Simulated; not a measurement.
Charge is removed step by step from the 6p3/2 level of the uranium ion U+, starting from [Hg] 5f3 6p(1/2: 2, 3/2: 4) 7s2. All-electron calculation, Dirac Kohn-Sham, PBE, spin-unpolarised, spherical densities, finite nucleus; open shells fill j = l - 1/2 first; Fermi nuclear charge, rms radius 5.8571 fm. Program: a radial shooting solver on a logarithmic mesh with Libxc functionals.

removed (e),E - E(0) (eV),eigenvalue (eV),E minus straight line (eV)
0,0.000,-28.196,0.000
0.1,2.868,-29.166,-0.450
0.2,5.834,-30.147,-0.802
0.3,8.898,-31.137,-1.056
0.4,12.061,-32.136,-1.210
0.5,15.325,-33.143,-1.264
0.6,18.690,-34.159,-1.217
0.7,22.157,-35.184,-1.068
0.8,25.727,-36.216,-0.816
0.9,29.401,-37.255,-0.460
1,33.178,-38.302,0.000

Removing the whole electron costs 33.178 eV by Delta-SCF, against 28.196 eV from minus the eigenvalue at the starting occupation. Slater's transition state (half an electron removed) gives 33.143 eV. Integrating minus the eigenvalue over the occupation (Janak's theorem) gives 33.178 eV. The mean slope of the eigenvalue, de/dn, is 10.1 eV per electron.

Cost: 11 timed runs behind this took 0.21 to 0.25 s of wall time each (median 0.23 s), on one thread (processor not recorded).
